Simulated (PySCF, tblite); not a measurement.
Complex of GeH3Cl and ammonia

A gas-phase complex of GeH3Cl and ammonia; neutral, singlet. The structure comes from a short search (6 tight-binding starts) and was relaxed by PBE0-D3(BJ)/def2-SVPD; another way of binding may lie lower. Frequencies by PBE0-D3(BJ)/def2-SVPD show no clear imaginary mode.

| part | name | SMILES | atoms | charge | multiplicity |
| --- | --- | --- | --- | --- | --- |
| 1 | GeH3Cl | [Cl][GeH3] | 1–5 | 0 | 1 |
| 2 | ammonia | N | 6–9 | 0 | 1 |

```xyz
9

Ge   -0.279   -0.164    0.641
Cl    1.514    0.130   -0.656
H    -1.221    0.918    0.116
H    -0.666   -1.606    0.315
H     0.303    0.075    2.034
N    -2.409   -0.507    2.179
H    -2.827    0.384    2.434
H    -3.125   -1.053    1.707
H    -2.177   -0.991    3.042
```
(Å; atoms numbered from 1)

```json
{"contact": "Cl2–Ge1···N6", "kind (by geometry)": "tetrel bond", "distance (Å)": "2.649", "angle (°)": "180"}
```

Interaction energies are complex less parts, with the parts frozen as they stand in it; counterpoise-corrected, in kcal/mol (PySCF).

Problem. Give the interaction energy at each level run.

Solution. 
| level | interaction | superposition error removed |
| --- | --- | --- |
| wB97M-D3(BJ)/def2-TZVPD | -7.72 | -0.37 |
| PBE0-D3(BJ)/def2-TZVPD | -8.30 | -0.34 |

Problem. What holds them together? Decompose the wB97M-D3(BJ)/def2-TZVPD energy: frozen parts, their antisymmetrised product, then relaxation.

Solution. electrostatic -21.2, Pauli repulsion +23.6, orbital relaxation -8.9, dispersion correction -1.6 kcal/mol, which sum to the value before the counterpoise correction; the Pauli term holds the exchange-correlation of the frozen density too. Of the attraction, 67 % is electrostatic, 28 % is orbital relaxation, 5 % is dispersion correction.

The parts were also relaxed and run alone, at the levels used for the complex: shieldings by PBE0/pcSseg-2; core levels by delta-SCF with SCAN, pcX-2 on the ionised atom and pcseg-1 elsewhere, spin-free X2C (2p3/2 is the spin-free 2p value less a third of a first-order spin-orbit splitting).

Values alone: Cl2–Ge1 bond (Å): 2.179; shielding of Ge1 (ppm): 1436.3; shielding of N6 (ppm): 262.5; shielding of Cl2 (ppm): 1041.5; Cl2 2p3/2 core level (eV): 205.66; N6 1s core level (eV): 405.54.

Problem. What does binding change?

Solution. 
```
                 property   alone  in the complex  change
         Cl2–Ge1 bond (Å)   2.179           2.233  +0.054
   shielding of Ge1 (ppm)  1436.3          1520.7   +84.4
    shielding of N6 (ppm)   262.5           239.7   -22.8
   shielding of Cl2 (ppm)  1041.5           954.1   -87.3
Cl2 2p3/2 core level (eV)  205.66          204.34   -1.32
    N6 1s core level (eV)  405.54          406.45   +0.91
```

Shieldings and excitations lack spin-orbit coupling, which matters at and next to atoms heavier than Zn.

Run times (inputs of 9 atoms), on one thread of Arm Neoverse V2: PBE0/pcSseg-2 NMR shielding in PySCF, 28 s. The hosts were shared, so the times are rough.
